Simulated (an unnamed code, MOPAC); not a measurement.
Molecule: CaF, charge 0, multiplicity 2. SMILES: [F][Ca]
Geometry from a B3LYP-D3(BJ)/def2-TZVP (unnamed code) optimisation:
```xyz
2

Ca     0.0000     0.0000    -0.6086
F      0.0000     0.0000     1.3525
```
Charge 0, spin multiplicity 2.

Wanted: vertical ionisation energy to the singlet, in eV. Set-up: no spin-orbit coupling; UHF or UKS for open shells; each state is the SCF solution reached for its charge and spin; six Cartesian d functions in 6-31G* and its kin unless marked 5d; non-relativistic. Ab initio and DFT rows: single points at B3LYP-D3(BJ) geometries (unnamed code). Semi-empirical rows: differences of heats of formation at the shared geometry for vertical values. The spin state of an ion or metal species was assumed, not searched.

```tsv
species	coefficient	E at PBE/6-31G* (unnamed code), Eh	E at PBE/def2-TZVPD (unnamed code), Eh	heat of formation at PM3 (MOPAC), kcal/mol
charge 1, singlet	+1	-776.91921	-777.00185	88.15
charge 0, doublet	-1	-777.13166	-777.21753	-67.75
```

 1 Eh = 27.2114 eV and 1 eV = 23.0605 kcal/mol.

Problem. Compute it at each level from the table.

Solution. 
- PBE/6-31G*: the sum of coefficient times E is 0.21245 Eh, or 5.781 eV. Result: 5.78 eV.
- PBE/def2-TZVPD: the sum of coefficient times E is 0.21568 Eh, or 5.869 eV. Result: 5.87 eV.
- PM3: the sum of coefficient times heat of formation is 155.90 kcal/mol, or 6.76 eV.
